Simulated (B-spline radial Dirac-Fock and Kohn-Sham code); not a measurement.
Dipole and non-dipole photoemission parameters of Cm 3p3/2

System: atomic curium, [Rn] 5f7 6d1 7s2; threshold 4838.0 eV (tabulated edge). Level of theory: Dirac-Hartree-Slater photoionisation with a Latter tail; cross sections with all multipoles, angular parameters from the dipole term and its interference with E2; an atomic code on a B-spline grid.

For linearly polarised light dσ/dΩ = σ/(4π) [1 + β P₂(cos θ) + (δ + γ cos²θ) sin θ cos φ], with θ from the polarisation vector and φ the angle between the beam and the projection of the electron momentum on the plane normal to the polarisation.

```csv
hν (eV),σ (kb),β,γ,δ
5200,57.2,0.738,0.317,0.167
5414.7,53.4,0.920,0.361,0.112
5520,51.6,0.985,0.354,0.094
6000,44.5,1.187,0.254,0.047
6370,39.9,1.286,0.164,0.030
7980,25.8,1.510,-0.064,0.018
8660,21.9,1.560,-0.088,0.020
10400,?,?,?,?
12000,10.9,1.684,0.091,0.037
13300,8.64,1.705,0.222,0.043
15000,6.53,1.722,0.410,0.049
```

Problem. Give the values at 10400 eV.

Solution. σ = 14.9 kb, β = 1.642, γ = -0.037, δ = 0.029.

Values without a named source are computed, but for edge energies of neutral atoms, which are taken from tables.
